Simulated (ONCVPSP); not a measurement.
# Scattering properties, ONCV potential for Lr (Z = 103)

ONCVPSP 4.0.1 input, shortened (lines: element, Z, core and valence counts, functional; n l f; lmax; l rc ep ncon nbas qcut; lloc lpopt rc5 dvloc0; l nproj debl; icmod fcfact rcfact), PBE, scalar-relativistic:

```
  Lr 103.00   13    6        4      upf
    1    0    2.00
    2    0    2.00
    2    1    6.00
    3    0    2.00
    3    1    6.00
    3    2   10.00
    4    0    2.00
    4    1    6.00
    4    2   10.00
    4    3   14.00
    5    0    2.00
    5    1    6.00
    5    2   10.00
    5    3   14.00
    6    0    2.00
    6    1    6.00
    6    2    1.00
    7    0    1.00
    7    1    1.00
    3
    0    2.25    0.00    4    7    7.10
    1    2.80    0.00    5    8    4.20
    2    4.00    0.00    3    8    4.00
    3    0.90    0.00    4    7   10.60
    4    5    0.60   -1.00
    0    2    3.80
    1    2    2.70
    2    1    2.60
    3    1    3.30
    3    5.75    1.55
```

The phase is arctan(r·R′/R) of the radial function R(r), unwrapped; energies in Ha, scanned from -4 to 5 Ha. A pole is an energy at which the radial function vanishes at the test radius. The pseudo phase is shifted by a multiple of π to meet the all-electron one at the reference energy, and phase errors are pseudo minus all-electron; the curves can meet again beyond the range given. Levels narrower than the energy grid can be missing from the lists of poles.

```tsv
channel	radius (bohr)	reference energy (Ha)	poles, all-electron	poles, pseudo	unbroken range about the reference energy with phases within 0.05 rad	phase error 1 Ha above the reference energy (rad)
s	2.28	-0.23	-2.60, 2.58	-2.60, 2.57	below 4.9	-0.000
p	2.84	-0.07	-1.09, 1.97	-1.09, 1.80, 2.34	below 1.9	-0.003
d	4.07	-0.10	0.01, 1.26, 3.37	0.01, 1.47, 4.20, 4.49	below 0.3	+0.051
f	0.91	-0.50	none	none	the whole range	+0.000
```

Note: ghosts flagged at negative energy: s at -1339.5 eV, s at -147.5 eV, p at -811.7 eV, d at -471.5 eV; GHOST(+) flagged for p at 55.6 eV, d at 120.9 eV. A true bound ghost makes a file unfit for plane-wave use.

Phases in the f channel:

```json
{"E (Ha)": "-3.98", "all-electron": "0.464", "pseudo": "0.459"}
{"E (Ha)": "-3.74", "all-electron": "0.374", "pseudo": "0.369"}
{"E (Ha)": "-3.50", "all-electron": "0.274", "pseudo": "0.269"}
{"E (Ha)": "-3.26", "all-electron": "0.164", "pseudo": "0.159"}
{"E (Ha)": "-3.02", "all-electron": "0.045", "pseudo": "0.041"}
{"E (Ha)": "-2.78", "all-electron": "-0.080", "pseudo": "-0.084"}
{"E (Ha)": "-2.54", "all-electron": "-0.207", "pseudo": "-0.210"}
{"E (Ha)": "-2.30", "all-electron": "-0.333", "pseudo": "-0.336"}
{"E (Ha)": "-2.06", "all-electron": "-0.454", "pseudo": "-0.456"}
{"E (Ha)": "-1.82", "all-electron": "-0.567", "pseudo": "-0.569"}
{"E (Ha)": "-1.58", "all-electron": "-0.670", "pseudo": "-0.671"}
{"E (Ha)": "-1.34", "all-electron": "-0.764", "pseudo": "-0.764"}
{"E (Ha)": "-1.10", "all-electron": "-0.847", "pseudo": "-0.847"}
{"E (Ha)": "-0.86", "all-electron": "-0.920", "pseudo": "-0.920"}
{"E (Ha)": "-0.62", "all-electron": "-0.985", "pseudo": "-0.985"}
{"E (Ha)": "-0.38", "all-electron": "-1.043", "pseudo": "-1.043"}
{"E (Ha)": "-0.14", "all-electron": "-1.094", "pseudo": "-1.094"}
{"E (Ha)": "0.10", "all-electron": "-1.139", "pseudo": "-1.139"}
{"E (Ha)": "0.34", "all-electron": "-1.179", "pseudo": "-1.179"}
{"E (Ha)": "0.58", "all-electron": "-1.216", "pseudo": "-1.216"}
{"E (Ha)": "0.82", "all-electron": "-1.248", "pseudo": "-1.248"}
{"E (Ha)": "1.06", "all-electron": "-1.278", "pseudo": "-1.278"}
{"E (Ha)": "1.30", "all-electron": "-1.305", "pseudo": "-1.305"}
{"E (Ha)": "1.54", "all-electron": "-1.329", "pseudo": "-1.329"}
{"E (Ha)": "1.78", "all-electron": "-1.352", "pseudo": "-1.352"}
{"E (Ha)": "2.02", "all-electron": "-1.373", "pseudo": "-1.373"}
{"E (Ha)": "2.26", "all-electron": "-1.392", "pseudo": "-1.392"}
{"E (Ha)": "2.50", "all-electron": "-1.409", "pseudo": "-1.410"}
{"E (Ha)": "2.74", "all-electron": "-1.426", "pseudo": "-1.427"}
{"E (Ha)": "2.98", "all-electron": "-1.442", "pseudo": "-1.442"}
{"E (Ha)": "3.22", "all-electron": "-1.456", "pseudo": "-1.457"}
{"E (Ha)": "3.46", "all-electron": "-1.470", "pseudo": "-1.471"}
{"E (Ha)": "3.70", "all-electron": "-1.483", "pseudo": "-1.484"}
{"E (Ha)": "3.94", "all-electron": "-1.495", "pseudo": "-1.496"}
{"E (Ha)": "4.18", "all-electron": "-1.507", "pseudo": "-1.508"}
{"E (Ha)": "4.42", "all-electron": "-1.518", "pseudo": "-1.519"}
{"E (Ha)": "4.66", "all-electron": "-1.529", "pseudo": "-1.530"}
{"E (Ha)": "4.90", "all-electron": "-1.539", "pseudo": "-1.541"}
```

The ONCVPSP run behind this took 6.1 s on one thread (processor not recorded).
